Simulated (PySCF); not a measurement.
Here is a job for PySCF.
```python
from pyscf import gto, scf, dft, tdscf

mol = gto.M(
    atom='''
Si   -0.006668   -0.002780    0.122759
H     0.047787    1.131724   -0.834069
H     0.045568   -1.092808   -0.884561
''',
    basis='6-31g*',
    charge=0,
    spin=0,
    verbose=4,
)

mf = dft.RKS(mol)
mf.xc = 'pbe0'
mf.kernel()
td = mf.TDA()
td.nstates = 5
td.singlet = False
td.kernel()
td.analyze()
```

Q: What does this run give for the nuclear repulsion energy, HOMO-LUMO gap, total energy, lowest excitation energy found, excitation energies found, number of basis functions?

A: 
The nuclear repulsion energy is 10.2148 Eh and the HOMO-LUMO gap comes out as 3.51 eV. The total energy comes out as -290.456515 Ha and the lowest excitation energy found comes out as 0.77 eV. The excitation energies found is 0.77, 4.21, 5.37, 7.38, 8.40 eV and the number of basis functions is 22.
